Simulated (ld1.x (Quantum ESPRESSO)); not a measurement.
Values are calculated unless marked as measured or tabulated.
# Pseudopotentials across the periodic table

Generated with ld1.x 7.5 (TM, RRKJ, ultrasoft, PAW), atompaw 4.2 or ONCVPSP 4.0.1. The cutoff is in Ry: for ld1.x and atompaw files where the sum of valence levels is converged to 10 mRy in a Bessel basis, for ONCV files where the hardest occupied wave has 1 mHa per electron of residual kinetic energy. The error is the largest all-electron minus pseudo excitation energy over each file’s own four to seven test configurations (ionisations up to +4, promotions, holes and added fractions of an electron), all of which were solved. The labels leave out finer settings (local radius, basis sizes, second energies), which also bear on the numbers. Spin-polarised tests are not counted. The rows are a selection from randomly drawn settings: files with unsolved tests, undetermined cutoffs or missed reference levels are left out.

A true bound ghost makes a file unfit for plane-wave use even where its test errors are small: the radial tests pick states by their node count and pass the ghost by.

| element | potential | cutoff (Ry) | largest error (meV) | bound ghosts |
| --- | --- | --- | --- | --- |
| Mg | PAW, PBE, scalar-relativistic, rc 3.05/3.65/3.30 (spd), local smoothed, core correction yes, reference 3s1.75 3p0 | 6 | -12 | none |
| I | TM, PBE, scalar-relativistic, rc 1.80/1.85/1.95 (spd), local s, core correction no, reference 5s2 5p5 | 35 | -91 | d |
| Ir | TM, BLYP, scalar-relativistic, rc 2.15/1.90/2.25 (spd), local s, core correction yes, reference 5p6 5d7 6s2 6p0 | 40 | -1391 | none |
| At | TM semilocal, PBE, scalar-relativistic, rc 1.50/2.20/2.05 (spd), local s, core correction no, reference 6s1.75 6p5.25 | 55 | -22 | none |

Problem. Fill in the row for Co: TM, PBE, scalar-relativistic, rc 2.25/1.15/1.10 (spd), local p, core correction no, reference 3p6 3d7 4s1 4p0.

Solution. cutoff 180 Ry, largest error +147 meV, bound ghosts: s.

Problem. Fill in the row for Sn: RRKJ, PBEsol, fully relativistic, rc 1.90/1.75/1.05/1.80 (spdf), local smoothed, core correction yes, reference 4d10 5s1 5p3.

Solution. cutoff 160 Ry, largest error -46 meV, bound ghosts: s.

Timing: 6 timed runs behind this took 1.1 to 3.2 s of wall time each (median 2 s), on one thread (processor not recorded).
